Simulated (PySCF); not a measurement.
Method: TPSSh-D3(BJ)/def2-TZVP // PBE-D3(BJ)/def2-SVP in PySCF. Isolated molecules, 0 K electronic values unless said otherwise. 

Reference species: [Y(CH3)3] (neutral, multiplicity 1).

```
Property                                                        Result
------------------------------------------------------------  --------
HOMO                                                          -5.67 eV
mean distance from the central atom to its bonded neighbours   2.334 Å
charge on the central atom (Mulliken)                           1.37 e
```

Changed species: [Y(CH3)(Br)2] (2 of 3 CH3 replaced by Br; the reference has 0 of 3 CH3 replaced by Br).

Give the shifts of the HOMO, mean distance from the central atom to its bonded neighbours and charge on the central atom (Mulliken).

the HOMO drops by 1.04 eV, to -6.71 eV; the mean distance from the central atom to its bonded neighbours goes up by 0.175 Å, to 2.509 Å; the charge on the central atom (Mulliken) falls by 0.06 e, to 1.31 e.
